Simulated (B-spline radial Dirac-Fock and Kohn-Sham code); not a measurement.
# Core and valence levels of Fm⁴⁹⁺

System: the Fm⁴⁹⁺ ion in the configuration [Kr] 4d10 4f5; nuclear rms radius 5.8852 fm (A = 257).

Model: relaxed Dirac-Fock hole states (ΔSCF) with Breit and QED corrections and a finite nucleus. Program: a B-spline atomic structure program. Electron correlation is not included. Energies are counted from the vacuum level.

All terms are in eV, carry their sign (relaxation lowers the binding energy) and add up to the binding energy; ⟨r⟩ is the mean radius of the orbital in the initial state.

| subshell | −ε (Koopmans) | relaxation | Breit | self-energy | vacuum polarisation | binding energy | ⟨r⟩ (bohr) |
| --- | --- | --- | --- | --- | --- | --- | --- |
| 1s | 145297.7 | -83.80 | -645.58 | -483.97 | 137.68 | 144222.0 | 0.012 |
| 2s | 30058.8 | -39.14 | -85.25 | -84.20 | 23.47 | 29873.7 | 0.049 |
| 2p1/2 | 29126.2 | -45.50 | -140.64 | -11.35 | 3.79 | 28932.5 | 0.040 |
| 2p3/2 | 23272.0 | -37.73 | -70.36 | -7.95 | -0.63 | 23155.3 | 0.051 |
| 3s | 9505.3 | -14.05 | -18.56 | -20.06 | 5.65 | 9458.2 | 0.129 |
| 3p1/2 | 9081.9 | -15.54 | -30.31 | -3.31 | 1.03 | 9033.7 | 0.120 |
| 3p3/2 | 7674.5 | -12.43 | -14.65 | -2.30 | -0.19 | 7644.9 | 0.140 |
| 3d3/2 | 7028.0 | -15.46 | -13.35 | 1.07 | -0.22 | 7000.0 | 0.120 |
| 3d5/2 | 6758.9 | -14.41 | -9.17 | 0.41 | -0.20 | 6735.6 | 0.126 |
| 4s | 4019.9 | -2.72 | -5.61 | -6.09 | 1.72 | 4007.2 | 0.269 |
| 4p1/2 | 3823.0 | -2.94 | -8.91 | -0.98 | 0.32 | 3810.5 | 0.264 |
| 4p3/2 | 3393.6 | -2.17 | -4.13 | -0.71 | -0.06 | 3386.5 | 0.296 |
| 4d3/2 | 3086.8 | -2.51 | -3.57 | 0.29 | -0.06 | 3081.0 | 0.285 |
| 4d5/2 | 3006.3 | -2.25 | -2.35 | 0.10 | -0.06 | 3001.7 | 0.294 |
| 4f | 2633.8 | -2.84 | -0.79 | 0.24 | -0.04 | 2630.4 | 0.271 |

For the deepest level, K (1s), the Breit terms make up -0.448 % of the binding energy, QED -0.240 % and orbital relaxation -0.058 %.

Going to the tabulated ground configuration of the next ion removes an electron from N6,7 (4f), computed at 2630.4 eV. NIST lists 2590 ± 120 eV as the ionisation energy of this species (theoretical), -40.40 eV from the computed value, within the stated uncertainty.
